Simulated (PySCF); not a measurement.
BrClF2Ge. Atoms are numbered in the order given.

```xyz
5

F      1.2882     0.7993    -1.3645
Ge     0.3077     0.4650     0.0000
F      1.2882     0.7993     1.3645
Cl    -1.3379     1.7871     0.0000
Br    -0.2940    -1.7043     0.0000
```
Charge 0, spin multiplicity 1.

Geometry: PBE0-D3(BJ)/def2-SVP. The structure was generated by enumeration, and PubChem lists no compound with its InChIKey, so it may never have been made.

Level of theory: HF/def2-TZVP (PySCF).

ESP charges are fitted to the potential on shells at 1.4 to 2.0 van der Waals radii. Atomic charges (e):

| atom | IAO | Löwdin | ESP fit | meta-Löwdin |
|---|---|---|---|---|
| F1 | -0.57 | -0.16 | ___ | -0.55 |
| Ge2 | 1.63 | -0.02 | ___ | 1.59 |
| F3 | -0.57 | -0.16 | ___ | -0.55 |
| Cl4 | -0.29 | 0.17 | ___ | -0.28 |
| Br5 | -0.21 | 0.18 | ___ | -0.22 |

Complete the blanks. (An estimate is asked for; the answer gives what the named calculation found.)


- F1, ESP fit: -0.20
- Ge2, ESP fit: 0.45
- F3, ESP fit: -0.20
- Cl4, ESP fit: -0.05
- Br5, ESP fit: -0.01
